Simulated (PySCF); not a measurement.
Someone meant to run PBE/6-31G (PySCF) on ClGa (SMILES [Cl][Ga]), singlet, at a GFN2-xTB geometry (such geometries of metal compounds can be far from the true shape).

The PySCF input:
```python
from pyscf import gto, scf, dft

mol = gto.M(
    atom='''
Ga   -0.00000000   -0.00000000   -0.76826455
Cl    0.00000000    0.00000000    1.40095300
''',
    basis='6-31g',
    verbose=3,
)

mf = dft.RKS(mol)
mf.xc = 'pbe,'
mf.kernel()
```

The log (banner, timings and long lists left out):

```
converged SCF energy = -2382.1093894045
```

Problem. Why isn't this the intended calculation, and what should change?

Solution. A comma was put behind the name, which keeps the exchange part alone. The run ends without an error, but with the wrong result: -2382.10939 Eh against -2384.24687 Eh for the correct input (2.14 Eh). Signs: functional in use pbe, in place of pbe. Mend: 'pbe'.
```diff
 mf = dft.RKS(mol)
-mf.xc = 'pbe,'
+mf.xc = 'pbe'
 mf.kernel()
```
